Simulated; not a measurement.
Task: Species: Db IV. Configuration: [Rn] 5f14 6d2. Method: scalar-relativistic Kohn-Sham, exchange-only r2SCAN, spin-polarised, spherical densities, finite nucleus; open shells are filled with parallel spins first (spin-orbit coupling, left out, can overturn this in heavy ions); meta-GGA in the generalised Kohn-Sham scheme; Fermi nuclear charge, rms radius 5.96 fm (estimated from 0.836 A^(1/3) + 0.57 fm); computed with a radial shooting solver on a logarithmic mesh with Libxc functionals. Some entries of the table are withheld. Estimate them.

orbital,occ.,eigenvalue (hartree),r(max) (bohr)
1s down,1,-5946.890,0.006211
1s up,1,-5946.889,0.006211
2s up,1,-1176.020,0.03878
2s down,1,-1176.017,0.03878
2p up,3,-921.7796,0.03476
2p down,3,-921.7774,0.03476
3s down,1,-310.4977,0.1111
3s up,1,-310.4974,0.1111
3p down,3,-241.7419,0.1175
3p up,3,-241.7416,0.1175
3d up,5,-193.9495,0.09694
3d down,5,-193.9486,0.09694
4s up,1,-86.20022,0.2463
4s down,1,-86.19904,0.2463
4p up,3,-63.82366,0.2700
4p down,3,-63.82287,0.2700
4d up,5,-45.51203,0.2725
4d down,5,-45.51083,0.2726
4f up,7,-27.63229,0.2320
4f down,7,-27.63118,0.2320
5s up,1,-21.43113,0.4977
5s down,1,-21.42715,0.4977
5p up,3,-14.20360,0.5612
5p down,3,-14.20097,0.5612
5d up,5,-7.75207,0.6209
5d down,5,-7.75042,0.6210
6s up,1,-4.09982,1.027
6s down,1,-4.07880,1.024
6p up,3,-2.36023,1.252
6p down,3,-2.30595,1.243
5f up,7,-1.83017,0.7203
5f down,7,-1.81855,0.7198
7s up,0,-1.02310,2.425
6d up,2,-0.99010,1.721
7s down,0,-0.91687,2.438
6d down,0,-0.89294,1.686
7p up,0,(1),(2)

Result: 
(1) 7p up eigenvalue (hartree): -0.68385
(2) 7p up r(max) (bohr): 3.172

The calculation behind this took 0.71 s (wall time) on one thread (processor not recorded).
